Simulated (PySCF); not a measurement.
Species: C7H4Br2O.
Bonds: O1–C2 (double), C2–Br3, C2–C4, C4–C5 (aromatic), C5–C6 (aromatic), C6–C7 (aromatic), C7–C8 (aromatic), C8–Br9, C8–C10 (aromatic), C4–C10 (aromatic). Hydrogens: H11 on C5; H12 on C6; H13 on C7; H14 on C10.

Probes without a nucleus sit at each ring's centroid and 1 Å off its mean plane on both sides; NICS is minus the shielding there, NICSzz its component along the normal. Level: GIAO PBE0/pcSseg-1 (PySCF, non-relativistic, gas phase) on the PBE0-D3(BJ)/def2-SVP geometry, one conformer. Spin–orbit coupling is left out although an atom past zinc is present.

Ring bond lengths (Å), with Mayer bond orders in brackets: C4–C5 1.398 (1.36), C5–C6 1.392 (1.44), C6–C7 1.393 (1.43), C7–C8 1.397 (1.34), C8–C10 1.389 (1.35), C10–C4 1.403 (1.35).

Question: What do the NICS probes read (ppm)?

Answer: 
| ring | type | NICS(0) | NICS(1), two faces | NICS(1)zz, two faces | rms pucker (Å) | centre to ring atoms, mean (Å) |
| --- | --- | --- | --- | --- | --- | --- |
| C4–C5–C6–C7–C8–C10 | 6-membered carbocycle; formal bonds all aromatic | -8.8 | -10.9 / -10.9 | -25.4 / -25.5 | 0.00 | 1.40 |

Question: What can be read from them?

Answer: 
- C4–C5–C6–C7–C8–C10: mean NICS(1)zz -25.5 ppm, shielded, aromatic by this magnetic criterion (flat ring, no four-coordinate atom).

Question: How equal are the bonds by HOMA? HOMA takes Krygowski's 1993 parameters.

Answer: 
- C4–C5–C6–C7–C8–C10: HOMA 0.98 = 1 − EN − GEO, with mean bond length 1.395 Å, EN = α(Ropt − mean)² = 0.013 and GEO = α × variance = 0.005. The geometric and the magnetic index point the same way.

Question: How do the values depend on the level or the medium?

Answer: 
| level | NICS(0), C4–C5–C6–C7–C8–C10 | mean NICS(1)zz, C4–C5–C6–C7–C8–C10 |
| --- | --- | --- |
| PBE0/pcSseg-1, gas | -8.8 | -25.5 |
| WP04/pcSseg-1, gas | -8.8 | -24.3 |
| PBE0/pcSseg-1, IEF-PCM cyclohexane | -8.7 | -25.4 |
| PBE0/pcSseg-1, IEF-PCM dimethylsulfoxide | -8.6 | -25.4 |

The geometry is the same throughout; the continuum's cavity takes Bondi-type radii × 1.2.

Hardware: an Arm Neoverse V1 with one thread (shared host). Cost: 64 s wall (grids of density and orbitals included), 1.1 GiB resident at most. This is the whole shielding run at PBE0/pcSseg-1, SCF included.

The values belong to the conformer `[O:1]=[C:2]([Br:3])[c:4]1[cH:5][cH:6][cH:7][c:8]([Br:9])[cH:10]1`: O1–C2–C4–C5 -179°.
